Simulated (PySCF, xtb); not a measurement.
Ga(H)2(iPr) (C3H9Ga), SMILES C[CH](C)[GaH2].

GFN2-xTB run with xtb 6.7.1 at its own geometry gives an orbital gap of 4.49 eV and a dipole moment of 1.79 D.

The structure is a stationary point at B3LYP-D3(BJ)/def2-SVP. The structure was generated by enumeration; whether it is a known compound was not checked.

Problem. What does r2SCAN/def2-TZVP (PySCF) give? (An estimate is asked for; the answer gives what the named calculation found.)

Solution. gap 4.27 eV (levels -6.24 and -1.97 eV), dipole 0.76 D.
